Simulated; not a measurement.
Reactions of `S[SiH]1BO1`.

Program: an electronic-structure code. Geometries: PBE0-D4/def2-TZVP. ΔE: electronic, gas phase. CCSD(T)/CBS adds triple-zeta CCSD(T) − MP2 to the extrapolated MP2 energy (def2 sets, frozen cores). This one scheme is used for every species, atoms too. Functionals use def2-TZVPP. Open shells (•) are unrestricted, without spin–orbit coupling. Spin–orbit coupling would lower the free atoms: a little for B, O, S, Si. Bonds to Ge, Se are less sure, by a few kJ/mol each and by 10 to 20 or more in all where they break to atoms, as the def2 sets lack core-valence functions. Scalar relativity is left out up to krypton. Each species was taken in one conformer, which may not be the lowest.

```tsv
reaction	CCSD(T)/CBS(def2) (eV)
`S[SiH]1BO1` + H₂O → `O[SiH]1BO1` + H₂S	-0.32
`S[SiH]1BO1` + `[GeH3][c]1ccccc1` → `[GeH3][SiH]1BO1` + `Sc1ccccc1`	?
`S[SiH]1BO1` + NH₃ → `N[SiH]1BO1` + H₂S	?
`S[SiH]1BO1` + H₂ → `B1O[SiH2]1` + H₂S	0.50
`S[SiH]1BO1` + H₂Se → `[SeH][SiH]1BO1` + H₂S	?
`S[SiH]1BO1` + `B[SiH](B)[SiH2]C` → `B[SiH]1BO1` + `B[SiH](S)[SiH2]C`	0.11
`S[SiH]1BO1` + H–F → `F[SiH]1BO1` + H₂S	-0.71
`S[SiH]1BO1` + GeH₄ → `[GeH3][SiH]1BO1` + H₂S	0.48
`S[SiH]1BO1` → B• + 3 H• + O• + S• + Si•	25.49
```

**Question.** Fill in the missing values. (Estimate.)

**Answer.** Computed: `S[SiH]1BO1` + `[GeH3][c]1ccccc1` → `[GeH3][SiH]1BO1` + `Sc1ccccc1`: +0.80 eV; `S[SiH]1BO1` + NH₃ → `N[SiH]1BO1` + H₂S: -0.01 eV; `S[SiH]1BO1` + H₂Se → `[SeH][SiH]1BO1` + H₂S: -0.06 eV.

Largest T1 diagnostic: 0.021, for `B[SiH]1BO1`.

Wall-clock times of runs on species here (2 to 15 atoms): PBE0-D4/def2-TZVPP single point (19 runs), 0.05 to 8 s each on 2 to 4 threads, plus one NVIDIA H100 GPU for 2 of the runs; PBE0-D4/def2-TZVP vibrational analysis (17 runs), 0.15 s to 3.5 min each on 2 to 4 threads, plus one NVIDIA H100 GPU for 2 of the runs. They ran on various AMD EPYC, Arm Neoverse and Intel Xeon processors (where recorded). Some hosts and some GPUs were shared, so the times are rough. The program was a development build.
